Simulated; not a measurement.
The gradient vanishes at this geometry of ScH2 (point group D∞h).

```xyz
3

Sc     0.0000     0.0000     0.0000
H      1.9786     0.0000     0.0000
H     -1.9786     0.0000     0.0000
```
Charge 0, spin multiplicity 2.

Question: Minimum or saddle, according to Hartree-Fock/def2-TZVP, unrestricted as run?

Answer: Minimum. Modes (cm⁻¹): 179, 179, 1378, 1466. At this point <S²> = 0.75. The multiplicity was held at 2; other spin states were not compared, and one may lie lower.
